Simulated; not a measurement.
`[NH2][Al]([Cl])[CH2][SiH3]` + `SSS` → `[SiH3]CSSS` + `[NH2][AlH][Cl]`  (substitution at a C–Al bond)

Calculated with an electronic-structure code (gas phase, PBE0-D4/def2-TZVP geometries, no zero-point term in ΔE). CCSD(T)/CBS is the MP2 limit (def2-TZVPP, def2-QZVPP) plus CCSD(T) − MP2 in def2-TZVPP, frozen cores. DFT in def2-TZVPP. Each species was taken in one conformer, which may not be the lowest.

```csv
level,ΔE (kJ/mol)
PBE0-D4,55.7
ωB97M-V,57.9
```

Q: What does CCSD(T)/CBS give? (Best estimate.)

A: the program gave: +55.7 kJ/mol. The listed levels differ from it by 0.0, 2.2 kJ/mol.

Largest T1 diagnostic among the species: 0.014.

In def2-TZVPP, CCSD(T) changes the Hartree–Fock value by −3.2 kJ/mol (the triples alone add −2.7 kJ/mol) and MP2 changes it by −5.9 kJ/mol. From PBE to PBE0 (25 % exact exchange), in def2-TZVPP and without D4, ΔE moves by +3.5 kJ/mol. The D4 term adds −5.8 kJ/mol with B3LYP and −3.0 kJ/mol with PBE0; it sums over pairs of atoms, weighted by their polarisabilities, and B3LYP, whose exchange is more repulsive, gets the larger term.

B3LYP here is the variant with VWN-RPA as its local correlation; programs differ in this.

CCSD(T)/CBS has its own doubt, a few kJ/mol and more with outer-core shells, so smaller differences from it don't rank the levels.

Wall times of runs on species here (5 to 12 atoms): PBE0-D4/def2-TZVPP single point (4 runs), 1.1 to 5.5 s each; CCSD(T)/def2-TZVPP single point (4 runs), 6 s to 4.4 min each. They ran on 2 to 4 threads of Arm Neoverse V1 or Arm Neoverse V2 (where recorded). Some hosts were shared with other jobs. The program was a development build.
